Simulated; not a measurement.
All-electron atom: Pd3+ in [Kr] 4d6.5 5d0.5 (fractional occupations, a model configuration). Calculated with a radial shooting solver on a logarithmic mesh with Libxc functionals: scalar-relativistic Kohn-Sham, exchange-only B88, spin-unpolarised, spherical densities, finite nucleus; Fermi nuclear charge, rms radius 4.5318 fm.

Local quantities along the radius. ELF = 1/(1 + alpha^2) is the electron localisation function; alpha = (tau - tau_W)/tau_unif compares the Pauli kinetic energy density with that of the uniform gas. tau is taken from the large components.

```
   r/bohr * ELF (the largest magnitude, 1, reaches the edge; | marks zero)
 0.001092 |                                                      *
 0.001468 |                                                      *
 0.001973 |                                                      *
 0.002653 |                                                      *
 0.003567 |                                                      *
 0.004795 |                                                      *
 0.006447 |                                                      *
 0.008668 |                                                      *
  0.01165 |                                                      *
  0.01567 |                                                     *
  0.02106 |                                                   *
  0.02855 |                                         *
  0.03838 |                      *
   0.0516 |                 *
  0.06938 |                             *
  0.09328 |                                        *
   0.1254 |                                    *
   0.1686 |                  *
   0.2267 |                      *
   0.3048 |                                        *
   0.4098 |                                      *
   0.5509 |             *
   0.7407 |                     *
   0.9959 |                                         *
    1.339 |                                  *
      1.8 |             *
     2.42 | *
    3.254 *
    4.375 |*
    5.882 *
    7.908 *
```

On this mesh the ELF has minima near r = 0.052, 0.19, 0.64 bohr, which separate the shells, and maxima near 0.11 (0.76), 0.35 (0.77), 1.00 (0.76).

Time and hardware: the run behind this took 0.11 s of wall time on one thread (processor not recorded).
